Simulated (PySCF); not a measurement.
FS, charge -1, singlet, at a GFN2-xTB geometry (a state made from the parent by changing its charge); DF-WB97X/def2-SVPD run with PySCF.

Input for PySCF:
```python
from pyscf import gto, scf, dft

mol = gto.M(
    atom='''
F    -0.00000000   -0.00000000   -1.11677952
S     0.00000000    0.00000000    0.62818848
''',
    basis='def2-svpd',
    charge=-1,
    verbose=4,
)

mf = dft.RKS(mol)
mf.xc = 'wb97x'
mf = mf.density_fit(auxbasis='def2-universal-jkfit')
mf.kernel()
```

It wrote (shortened):

```
PySCF version 2.14.0

[INPUT] verbose = 4
[INPUT] num. atoms = 2
[INPUT] num. electrons = 26
[INPUT] charge = -1
[INPUT] spin (= nelec alpha-beta = 2S) = 0
[INPUT] symmetry False subgroup None
[INPUT] Mole.unit = angstrom
[INPUT] Symbol           X                Y                Z      unit          X                Y                Z       unit  Magmom
[INPUT]  1 F      0.000000000000   0.000000000000  -1.116779520000 AA    0.000000000000   0.000000000000  -2.110407434323 Bohr   0.0
[INPUT]  2 S      0.000000000000   0.000000000000   0.628188480000 AA    0.000000000000   0.000000000000   1.187104181807 Bohr   0.0

nuclear repulsion = 43.6692927162447
number of shells = 20
number of NR pGTOs = 78
number of NR cGTOs = 50
basis = def2-svpd
ecp = {}

******** <class 'pyscf.df.df_jk.DFRKS'> ********
method = DFRKS
initial guess = minao
damping factor = 0
level_shift factor = 0
DIIS = <class 'pyscf.scf.diis.CDIIS'>
diis_start_cycle = 1
diis_space = 8
diis_damp = 0
SCF conv_tol = 1e-09
SCF conv_tol_grad = None
SCF max_cycles = 50
direct_scf = False
XC library pyscf.dft.libxc version 7.1.2
    S. Lehtola, C. Steigemann, M. J. T. Oliveira, and M. A. L. Marques,  SoftwareX 7, 1–5 (2018)
XC functionals = wb97x
    J.-D. Chai and M. Head-Gordon,  J. Chem. Phys. 128, 084106 (2008)
radial grids:
    Treutler-Ahlrichs [JCP 102, 346 (1995); DOI:10.1063/1.469408] (M4) radial grids

becke partition: Becke, JCP 88, 2547 (1988); DOI:10.1063/1.454033
pruning grids: <function nwchem_prune>
grids dens level: 3
symmetrized grids: False
atomic radii adjust function: <function treutler_atomic_radii_adjust>
small_rho_cutoff = 0
Set gradient conv threshold to 3.16228e-05
Initial guess from minao.
tot grids = 33144
******** <class 'pyscf.df.df.DF'> ********
auxbasis = def2-universal-jkfit
Create RSH-DF object <pyscf.df.df.DF object> for omega=0.3
******** <class 'pyscf.df.df.DF'> ********
auxbasis = auxmol.basis = def2-universal-jkfit
init E= -497.549456121956
  HOMO = -0.286616119452913  LUMO = -0.127709412990276  gap/eV = 4.32407
cycle= 1 E= -497.786242266095  delta_E= -0.237  |g|= 0.392  |ddm|= 1.38
  HOMO = -0.029374685386494  LUMO = 0.251381779828924  gap/eV = 7.63977
cycle= 2 E= -497.801070609447  delta_E= -0.0148  |g|= 0.412  |ddm|= 0.659
  HOMO = -0.0671008224707187  LUMO = 0.235779760985909  gap/eV = 8.24180
cycle= 3 E= -497.826537900672  delta_E= -0.0255  |g|= 0.0641  |ddm|= 0.24
  HOMO = -0.0876158973418273  LUMO = 0.227578783198861  gap/eV = 8.57688
cycle= 4 E= -497.827507007601  delta_E= -0.000969  |g|= 0.0144  |ddm|= 0.087
  HOMO = -0.0896995257523362  LUMO = 0.225627769609661  gap/eV = 8.58049
cycle= 5 E= -497.827633142291  delta_E= -0.000126  |g|= 0.00518  |ddm|= 0.0402
  HOMO = -0.0921901677435583  LUMO = 0.224079642375978  gap/eV = 8.60614
cycle= 6 E= -497.82764590351  delta_E= -1.28e-05  |g|= 0.000998  |ddm|= 0.0153
  HOMO = -0.0923183708830637  LUMO = 0.223910153075775  gap/eV = 8.60502
cycle= 7 E= -497.82764654691  delta_E= -6.43e-07  |g|= 0.00027  |ddm|= 0.00323
  HOMO = -0.0923960559095261  LUMO = 0.223867128880438  gap/eV = 8.60596
cycle= 8 E= -497.827646590585  delta_E= -4.37e-08  |g|= 5.64e-05  |ddm|= 0.000868
  HOMO = -0.0924046960824171  LUMO = 0.223862136199544  gap/eV = 8.60606
cycle= 9 E= -497.827646592679  delta_E= -2.09e-09  |g|= 9.9e-06  |ddm|= 0.000166
  HOMO = -0.0924039816641545  LUMO = 0.223862324938112  gap/eV = 8.60604
cycle= 10 E= -497.827646592762  delta_E= -8.28e-11  |g|= 1.62e-06  |ddm|= 2.69e-05
  HOMO = -0.0924042179368753  LUMO = 0.22386212319338  gap/eV = 8.60605
Extra cycle  E= -497.827646592765  delta_E= -3.07e-12  |g|= 7.11e-07  |ddm|= 3.88e-06
converged SCF energy = -497.827646592765
```
